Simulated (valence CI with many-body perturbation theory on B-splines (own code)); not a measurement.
Values are calculated unless marked as measured or tabulated.
**Og⁸⁵⁺: input, log and results**

Method: relativistic CI+MBPT: five valence electrons over a frozen Dirac-Fock core [Ar] 3d10, radial functions for each j: 11 s, 11 p, 10 d, 8 f, 5 g, 2 h, with the one-electron correlation potential Σ1 (screened to all orders), the two-electron term Σ2, the three-electron term Σ3, Breit, model QED; selected single and double excitations, second order for the rest, scaled by the run's own slope (own B-spline code, finite nucleus).

Command, and the settings that its task file holds:

```sh
python run_cv.py task.json out
```

```
atom Og  Z=118  mass_number=295  rms_radius_fm=6.1352
core [Ar] 3d10
valence 4s2 4p3
avg = 1
basis = M
breit = 1
cap = 32000
capref = 2000
cscale = 1
de = 0.0
dress = 0
eps = 2e-08
extrap = 1
h = 0.27
hh = 1
l2 = 3
lcore = 6
maxit = 60
n2 = 5
natural = 1
nlev = 150
nno = [5, 5, 5, 4, 2, 1]
nroot = 36
nsp = [6, 6, 5, 4, 3, 1]
pt2 = 1
qed = 1
rpa = 1
s1 = 1
s2 = 1
s3 = 1
screen = 1
tol = 2e-05
whole = 1
```

It took 4.3 min on 1 thread of Arm Neoverse V1, with other jobs on the host.

Log. The first blocks belong to the next ion, which gives the ionisation energy. Fields: 2J, parity (1 odd), roots, reference size, generating configurations, candidates as configurations/state functions, variational space P, stored matrix elements, Davidson steps; e2 is the range of second-order energies in hartree. The first line gives the box (bohr), its intervals, the orbitals and the steps of their self-consistent field. Window is the range of levels sought, series limit the energy at which the first omitted orbital would enter, core excitation an estimate of the first excitation out of the core, left out the lowest levels not solved, and shifts from estimates the range by which levels moved from their first estimate, all in cm⁻¹.

```
rmax 2.7 intervals 56 orbitals 83 references ['4s2 4p3', '4s2 4p2 4d', '4s 4p4', '4s2 4p2 4f', '4s2 4p 4d2'] scf 3 t 1.5
2J=0 par=0 roots 2 ref 24 generators 5 cand 12756/20283 P 2316/3199 nnz 1.4e+06 it 5
2J=0 par=0 roots 2 ref 24 generators 7 cand 14560/24880 P 3545/5143 nnz 3.1e+06 it 5
   second order: generators 10 cand 19180/36818 e2 -0.00004 -0.00001
reference levels 1260, estimated 574, window 22821471 1/cm; series limit 44461341, core excitation 34861559
2J=3 par=1 roots 19 ref 144 generators 20 cand 77029/862862 P 1736/6400 nnz 4.2e+06 it 8
2J=3 par=1 roots 19 ref 144 generators 37 cand 104548/1410140 P 6997/31990 nnz 5.2e+07 it 8
   second order: generators 71 cand 156267/2172436 e2 -0.01045 -0.00299
2J=3 par=0 roots 24 ref 102 generators 20 cand 71438/810337 P 1649/6896 nnz 4.9e+06 it 7
2J=3 par=0 roots 24 ref 102 generators 39 cand 98206/1435475 P 6664/31992 nnz 5.2e+07 it 10
   second order: generators 70 cand 127537/2027826 e2 -0.01001 -0.00395
2J=5 par=0 roots 25 ref 113 generators 21 cand 72556/1057370 P 1494/7210 nnz 5.7e+06 it 9
2J=5 par=0 roots 25 ref 113 generators 40 cand 102785/1973639 P 5988/31967 nnz 5.6e+07 it 10
   second order: generators 69 cand 126157/2620727 e2 -0.01157 -0.00508
2J=5 par=1 roots 19 ref 163 generators 14 cand 66186/975735 P 1460/6400 nnz 4.6e+06 it 9
2J=5 par=1 roots 19 ref 163 generators 31 cand 91960/1640810 P 5929/31969 nnz 5.7e+07 it 9
   second order: generators 55 cand 119922/2323317 e2 -0.01150 -0.00447
2J=7 par=1 roots 16 ref 152 generators 13 cand 62688/1040222 P 1391/6394 nnz 4.6e+06 it 5
2J=7 par=1 roots 16 ref 152 generators 25 cand 86790/1701384 P 5676/31991 nnz 5.9e+07 it 7
   second order: generators 47 cand 113433/2415543 e2 -0.01076 -0.00421
2J=1 par=1 roots 11 ref 85 generators 13 cand 61355/389711 P 2416/6397 nnz 3.3e+06 it 5
2J=1 par=1 roots 11 ref 85 generators 23 cand 78415/605604 P 9188/31997 nnz 4.5e+07 it 5
   second order: generators 56 cand 129778/1050659 e2 -0.00443 -0.00139
2J=1 par=0 roots 16 ref 62 generators 20 cand 67508/429319 P 2378/6400 nnz 3.3e+06 it 5
2J=1 par=0 roots 16 ref 62 generators 35 cand 91824/765892 P 9393/31994 nnz 4.3e+07 it 8
   second order: generators 70 cand 136309/1154650 e2 -0.00628 -0.00232
2J=7 par=0 roots 20 ref 93 generators 15 cand 64425/1031880 P 1222/6396 nnz 4.7e+06 it 7
2J=7 par=0 roots 20 ref 93 generators 36 cand 100605/2017904 P 5600/31989 nnz 5.7e+07 it 10
   second order: generators 59 cand 115499/2609606 e2 -0.01009 -0.00746
2J=9 par=0 roots 14 ref 64 generators 12 cand 60657/939966 P 1475/6397 nnz 4.5e+06 it 8
...
2J=11 par=0 roots 6 ref 30 generators 18 cand 76965/1467620 P 5351/31986 nnz 6.9e+07 it 5
   second order: generators 35 cand 116055/2348010 e2 -0.00532 -0.00348
2J=13 par=0 roots 2 ref 10 generators 3 cand 18953/259659 P 1830/6400 nnz 3.7e+06 it 5
2J=13 par=0 roots 2 ref 10 generators 8 cand 49013/852411 P 5357/31991 nnz 8.3e+07 it 5
   second order: generators 23 cand 94442/1675878 e2 -0.00167 -0.00145
2J=13 par=1 roots 1 ref 36 generators 2 cand 13428/166374 P 1516/6391 nnz 5e+06 it 5
2J=13 par=1 roots 1 ref 36 generators 5 cand 34577/571776 P 4112/31958 nnz 1.4e+08 it 5
   second order: generators 10 cand 57949/1129600 e2 -0.00039 -0.00039
left out: unestimated 22490193, estimated 24133833, shifts from estimates -1856 to 547
operators 3.1
```

The Davidson iterations converged.

The last digits are not significant, and no measured levels were compared; by estimate large intervals hold to a few tenths of a per cent, small ones and those within an open d or f shell to about a per cent. Among the levels kept, up to 2300 cm⁻¹ of a level comes from second order outside the variational space, and about a tenth of that is noise between levels of different J, which matters for small intervals. The start configuration was taken from a lighter ion of the sequence.

* Valence energy: -1645.391 hartree
* Ionisation energy: 7580.2 eV
* Reference configurations for the orbitals: 4s2 4p3, 4s2 4p2 4d, 4s 4p4, 4s2 4p2 4f, 4s2 4p 4d2
* Radial orbitals: 83
* Box radius: 2.697 bohr
* Largest variational space: 31997
* Lowest levels: (4s^2 4p1/2^2 4p3/2) J=3/2 0.0, (4s^2 4p1/2^2 4d3/2) J=3/2 323.7, (4s^2 4p1/2^2 4d5/2) J=5/2 558.5, (4s^2 4p1/2^2 4f5/2) J=5/2 899.1, (4s^2 4p1/2^2 4f7/2) J=7/2 975.6, (4s^2 4p1/2 4p3/2^2) J=3/2 1299.3, (4s^2 4p1/2 4p3/2^2) J=5/2 1308.1, (4s^2 4p1/2 4p3/2^2) J=1/2 1321.7, (4s 4p1/2^2 4p3/2^2) J=5/2 1524.8, (4s 4p1/2^2 4p3/2^2) J=1/2 1554.1, (4s 4p1/2^2 4p3/2^2) J=3/2 1555.4, (4s^2 4p1/2 4p3/2 4d3/2) J=5/2 [a] 1619.8, (4s^2 4p1/2 4p3/2 4d3/2) J=3/2 [a] 1622.0, (4s^2 4p1/2 4p3/2 4d3/2) J=1/2 [a] 1622.3 eV

Levels are named by their leading jj configuration (3d3/2^4 stands for four electrons in 3d with j = 3/2), which in mixed levels can hold well under half, so a name can repeat and another be missing. Letters in brackets count levels of one name in rising energy.
